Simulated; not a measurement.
Z-matrix (Å, degrees):
```
C
C 1 1.501
H 1 1.091 2 110.2
H 1 1.091 2 110.2 3 -120.3
H 1 1.093 2 109.2 3 119.8
F 2 1.372 1 108.9 3 -62.3
F 2 1.372 1 108.9 3 -177.3
Ge 2 2.003 1 116.2 3 60.2
H 8 1.535 2 108.5 1 59.6
H 8 1.535 2 108.5 1 -59.8
H 8 1.532 2 108.3 1 179.9
```

Charge 0, multiplicity 1.

Task: List the B3LYP/def2-TZVPP orbital energies in eV (the Gaussian-basis code of the program). (Estimate.)

Result: the program gave: Occupied: -10850.41, -1354.81, -1205.71, -1205.71, -1205.70, -671.82, -671.82, -281.13, -277.18, -169.34, -119.59, -119.58, -119.58, -34.10, -33.16, -33.15, -33.14, -33.09, -33.08, -32.52, -21.19, -17.67, -15.91, -14.99, -13.90, -13.45, -12.09, -11.68, -11.43, -10.79, -10.65, -9.66, -9.65, -8.15. Lowest empty: 0.33, 0.76, 1.02, 1.02, 1.75, 2.75, 2.92, 2.98.

B3LYP here is the variant with VWN-RPA as its local correlation; programs differ in this.
